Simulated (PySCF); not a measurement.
Isomers of C5H8OS, one GFN2-xTB conformer each. Single-point energies are computed at PBE0/pcSseg-1 (PySCF, gas phase, no added dispersion term), electronic only.

| SMILES | GFN2-xTB relative energy (kJ/mol) |
| --- | --- |
| C[C@@H]1CC(=O)CS1 | 0.0 |
| C#CC[S@@](=O)CC | 245.0 |
| C[S@@](=O)[C@@H]1[C@@H]2C[C@@H]21 | 266.3 |

Conformers: `[CH3:1][C@@H:2]1[CH2:3][C:4](=[O:5])[CH2:6][S:7]1` with C1–C2–C3–C4 -81°, C2–C3–C4–O5 153°, C3–C4–C6–S7 1°, C4–C6–S7–C2 19°; `[CH:1]#[C:2][CH2:3][S@@:4](=[O:5])[CH2:6][CH3:7]` with C2–C3–S4–O5 -173°, C3–S4–C6–C7 -179°; `[CH3:1][S@@:2](=[O:3])[C@@H:4]1[C@@H:5]2[CH2:6][C@H:7]12` with C1–S2–C4–C5 133°.

Question: What does PBE0/pcSseg-1 give for the same structures?

Answer: 
```tsv
SMILES	PBE0/pcSseg-1 E (Eh)	PBE0/pcSseg-1 (kJ/mol)	GFN2-xTB (kJ/mol)	point group
C[C@@H]1CC(=O)CS1	-668.26250	0.0	0.0	C1
C#CC[S@@](=O)CC	-668.13092	345.4	245.0	C1
C[S@@](=O)[C@@H]1[C@@H]2C[C@@H]21	-668.12224	368.2	266.3	C1
```

Both levels put the same isomer lowest; measured from each level's own lowest isomer, the values differ by up to 101.9 kJ/mol (C[S@@](=O)[C@@H]1[C@@H]2C[C@@H]21: 266.3 against 368.2). As drawn, the lowest has a C=O bond, which the highest lacks; the highest has a three-membered ring and an S=O bond, which the lowest lacks.

Question: Which frontier levels, dipoles and rotational constants go with these structures?

Answer: 
| SMILES | HOMO (eV, PBE0/pcSseg-1) | LUMO (eV) | dipole (D) | A, B, C (MHz) |
| --- | --- | --- | --- | --- |
| C[C@@H]1CC(=O)CS1 | -6.67 | -0.86 | 1.82 | 3233, 2023, 1512 |
| C#CC[S@@](=O)CC | -6.80 | -0.08 | 3.29 | 3351, 1545, 1145 |
| C[S@@](=O)[C@@H]1[C@@H]2C[C@@H]21 | -6.27 | 0.99 | 4.52 | 4493, 1664, 1463 |

Time and hardware: 3 timed runs behind this (PBE0/pcSseg-1 NMR shielding; inputs of 15 atoms) needed 20 to 32 s of wall time each, on one thread of various Arm Neoverse processors. The hosts were shared with other jobs, which can slow a run.
